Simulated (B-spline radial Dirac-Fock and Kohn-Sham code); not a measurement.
## Scattering functions of Nb³⁸⁺

System: Nb³⁸⁺, [He] 2s1.

Method: Dirac-Fock densities. Computed with a B-spline atomic structure program. f₀ is the Fourier transform of the spherical electron density, S the Waller-Hartree incoherent function, and s = sin θ/λ. The electron scattering factor follows from the Mott-Bethe formula f_e = 0.023934 Å⁻¹·(Z − f₀)/s².

```
s (Å⁻¹)     f₀      S  f_e (Å)
      0  3.000  0.000        –
   0.06  2.999  0.002  252.642
   0.07  2.999  0.002  185.616
   0.09  2.998  0.003  112.288
   0.11  2.997  0.005   75.170
   0.14  2.996  0.008   46.408
   0.18  2.993  0.014   28.076
   0.22  2.990  0.020   18.796
   0.28  2.984  0.032   11.606
   0.35  2.975  0.050    7.429
   0.44  2.960  0.079    4.703
   0.55  2.938  0.121    3.011
   0.69  2.904  0.185    1.915
   0.87  2.850  0.282    1.206
   1.09  2.773  0.414    0.770
   1.36  2.664  0.586    0.496
   1.71  2.509  0.802    0.315
   2.14  2.314  1.031    0.202
   2.68  2.085  1.251    0.130
   3.37  1.844  1.455    0.083
   4.22  1.627  1.662    0.053
   5.29  1.433  1.910    0.034
   6.63  1.236  2.194    0.022
```

f₀ starts at the number of electrons, 3, and has fallen to half at s ≈ 4.92 Å⁻¹. The sum of ⟨r²⟩ over the electrons is 0.02848 bohr². For an ion f_e diverges as s goes to zero, because of the net charge.
